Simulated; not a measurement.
A set of 12 reactions (ligand exchange), with CCSD(T)/CBS values in kJ/mol:

```tsv
reaction	ΔE
`C[S][Sn][O][SiH3]` + `O[SiH](Cl)Cl` → `[SiH3]O[SiH](Cl)Cl` + `C[S][Sn][OH]`	4.7
`[CH3][SnH]([F])[CH2]Cl` + NH₃ → `[CH3][SnH]([NH2])[F]` + `CCl`	-19.7
`[OH][AlH][SiH2][SeH]` + NH₃ → `N[SiH2][SeH]` + `[OH][AlH2]`	-43.3
`[AlH2][SiH2]BC[SiH3]` + H₂S → `[SiH3]CBS` + `[AlH2][SiH3]`	-96.7
`BC(=C)SC` + `OB1CO1` → `BOB1CO1` + `C=CSC`	-92.0
`C[CH2][Ge][NH2]` + CH₃SH → `C[S][Ge][NH2]` + `CC`	-118.5
`C#[C][AlH][CH3]` + `O[SiH2]O` → `[CH3][AlH][O][SiH2]O` + `C#C`	-99.6
`N[SiH](F)Br` + CH₃OH → `CO[SiH](N)F` + HBr	-15.2
`[SiH3]OB(S)S` + HCl → `SB(S)Cl` + `O[SiH3]`	37.2
`F[SiH](F)[CH2][GeH3]` + `BO` → `B[O][GeH3]` + `C[SiH](F)F`	-29.6
`ClB1C[SiH2]1` + NH₃ → `NB1C[SiH2]1` + HCl	-40.7
`C[Si@H]1N[C@@H]1[GaH2]` + `NB1CS1` → `[GaH2][NH]B1CS1` + `C[SiH]1CN1`	-51.8
```

Program: an electronic-structure code. Geometries: PBE0-D4/def2-TZVP. ΔE: electronic, gas phase. CCSD(T)/CBS adds triple-zeta CCSD(T) − MP2 to the extrapolated MP2 energy (def2 sets, frozen cores). This one scheme is used for every species. Functionals use def2-TZVPP. B3LYP here is the variant with VWN-RPA as its local correlation; programs differ in this. def2 core potentials past Kr. For Br, Ga, Ge, Se, Sn outer-core shells are correlated without core-valence functions, which leaves a few kJ/mol of doubt a bond. Scalar relativity is left out up to krypton. Each species was taken in one conformer, which may not be the lowest.

Question: Give the mean, mean absolute and largest difference (level minus CCSD(T)/CBS, kJ/mol) for: PBE-D4, r2SCAN-D4, PBE0-D4, B3LYP-D4, ωB97M-V, PBE0, B3LYP, HF/def2-TZVPP, SCS-MP2/def2-TZVPP, CCSD/def2-TZVPP, CCSD(T)/def2-TZVPP, HF/def2-QZVPP, SCS-MP2/def2-QZVPP, MP2/CBS(def2). (Best estimate.)

Answer: The calculation gave: 
```tsv
level	mean	mean absolute	largest
PBE-D4	3.8	6.6	16.4
r2SCAN-D4	-1.0	2.6	-11.3
PBE0-D4	2.2	4.6	11.7
B3LYP-D4	-2.5	3.1	-8.1
ωB97M-V	-1.9	2.0	-7.7
PBE0	1.0	4.5	9.5
B3LYP	-4.5	4.6	-12.0
HF/def2-TZVPP	-10.5	12.3	-21.7
SCS-MP2/def2-TZVPP	-3.7	3.9	-10.7
CCSD/def2-TZVPP	-2.1	3.7	-6.9
CCSD(T)/def2-TZVPP	-0.8	2.0	-5.8
HF/def2-QZVPP	-11.1	13.1	-23.3
SCS-MP2/def2-QZVPP	-3.6	3.7	-11.5
MP2/CBS(def2)	-1.0	3.3	-8.2
```

The largest T1 diagnostic in the set is 0.016, for `C[S][Sn][OH]` (customary mark 0.02).

CCSD(T)/CBS is a level of theory with its own doubt, and the functionals carry their triple-zeta basis error, so these figures describe this set and don't rank the functionals.

Wall times of runs on species here (2 to 15 atoms): PBE-D4/def2-TZVPP single point (45 runs), 0.2 to 6 s each on 2 to 4 threads, plus one NVIDIA H100 GPU for 2 of the runs; B3LYP-D4/def2-TZVPP single point (45 runs), 0.25 to 11 s each on 2 to 4 threads, plus one NVIDIA H100 GPU for 2 of the runs; CCSD(T)/def2-QZVPP single point (16 runs), 0.95 s to 4.8 min each on 2 to 4 threads, plus one NVIDIA H100 GPU for 5 of the runs; PBE0-D4/def2-TZVP vibrational analysis (36 runs), 1.5 s to 3.5 min each on 2 to 4 threads, plus one NVIDIA H100 GPU for one of the runs. They ran on various AMD EPYC, Arm Neoverse and Intel Xeon processors (where recorded). Some hosts and some GPUs were shared with other jobs. The program was a development build.
